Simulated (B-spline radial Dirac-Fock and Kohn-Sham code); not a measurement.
# Lr⁵⁷⁺: eigenvalues, ΔSCF and the reference

System: lawrencium as Lr⁵⁷⁺, configuration [Kr] 4d10.

The density-functional columns are spherical, spin-unpolarised Dirac-Kohn-Sham results without Breit or QED terms: −ε is minus the orbital energy of the initial state and ΔSCF the difference of two total energies. The reference in the last column comes from relaxed Dirac-Fock hole states (ΔSCF) with Breit and QED corrections and a finite nucleus. All numbers are from a radial atomic solver, in eV; a selection of levels is shown. For the 1s level of heavy atoms much of the gap between ΔSCF and the reference is the Breit and QED part, -1106.0 eV here; for other levels the error of the functional can be larger.

| level | LDA −ε | LDA ΔSCF | Dirac-Fock |
| --- | --- | --- | --- |
| K | 156178.9 | 157155.2 | 156035.3 |
| L1 | 32950.8 | 33170.7 | 33165.3 |
| L2 | 32062.4 | 32345.4 | 32176.2 |
| L3 | 25238.6 | 25448.9 | 25431.1 |
| M1 | 10798.5 | 10885.3 | 10949.1 |
| M2 | 10385.5 | 10478.6 | 10503.5 |
| M3 | 8739.5 | 8819.2 | 8859.7 |
| M4 | 8099.8 | 8192.4 | 8192.4 |
| M5 | 7789.9 | 7878.5 | 7886.7 |
| N1 | 4812.2 | 4857.5 | 4891.4 |
| N2 | 4622.4 | 4668.7 | 4684.6 |
| N3 | 4090.8 | 4132.2 | 4155.4 |
| N4 | 3801.1 | 3844.4 | 3839.5 |
| N5 | 3700.8 | 3742.9 | 3740.9 |

For the outermost level NIST gives 3741 ± 6 eV (theoretical); the differences from it are LDA −ε -40.17, LDA ΔSCF +1.87, Dirac-Fock -0.10 eV.

Values without a named source are computed, but for edge energies of neutral atoms, which are taken from tables.
